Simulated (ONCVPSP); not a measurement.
Plane-wave convergence, ONCV potential for Fe

```
Element                 : iron
Generator               : ONCVPSP 4.0.1
Type                    : optimised norm-conserving Vanderbilt (ONCV)
Functional              : LDA (Perdew-Wang 92)
Relativity              : scalar-relativistic
Frozen core             : [Ne]
Valence charge          : 16
Reference configuration : 3s2 3p6 3d6 4s1 (charge +1)
Partial waves           : 3s+4s: rc 1.35 bohr, ncon 4, nbas 7, qcut 8.7 1/bohr, 2 projectors; 3p: rc 1.35 bohr, ncon 3, nbas 7, qcut 12.8 1/bohr, 2 projectors, debl 1.9 Ha; 3d: rc 1.50 bohr, ncon 4, nbas 8, qcut 10.7 1/bohr, 2 projectors, debl 2.7 Ha
Local potential         : polynomial inside 1.10 bohr (lpopt 5, dvloc0 0 Ha)
Core correction         : Teter function, fcfact 6, rcfact 1.8
```

In the p channel the program set the typed energies aside and used -2.519, 0.250 Ha.

For each optimised wave give the share of its norm inside rc, the residual kinetic energy above qcut (Ha) and the cutoffs (Ha) for errors of 10, 1, 0.1 and 0.01 mHa per electron.

| wave | norm inside rc | residual KE | 10 mHa | 1 mHa | 0.1 mHa | 0.01 mHa |
| --- | --- | --- | --- | --- | --- | --- |
| 3s | 0.944 | 7.0e-06 | 17.1 | 26.4 | 32.1 | 37.3 |
| 4s | 0.053 | 9.6e-06 | 7.6 | 23.8 | 31.5 | 38.2 |
| 3p | 0.909 | 1.5e-09 | 26.4 | 33.6 | 39.8 | 44.9 |
| p projector 2 | 0.028 | 1.6e-10 | 17.7 | 26.3 | 33.7 | 40.1 |
| 3d | 0.789 | 1.9e-06 | 37.2 | 44.2 | 49.6 | 53.8 |
| d projector 2 | 0.105 | 1.5e-05 | 37.9 | 46.2 | 52.3 | 60.2 |

The occupied waves need 44 Ha and 50 Ha for 1 and 0.1 mHa.

The ONCVPSP run behind this took 3.1 s (wall time) on one thread (processor not recorded). Command: `oncvpsp.x < Fe.dat > Fe.out`.
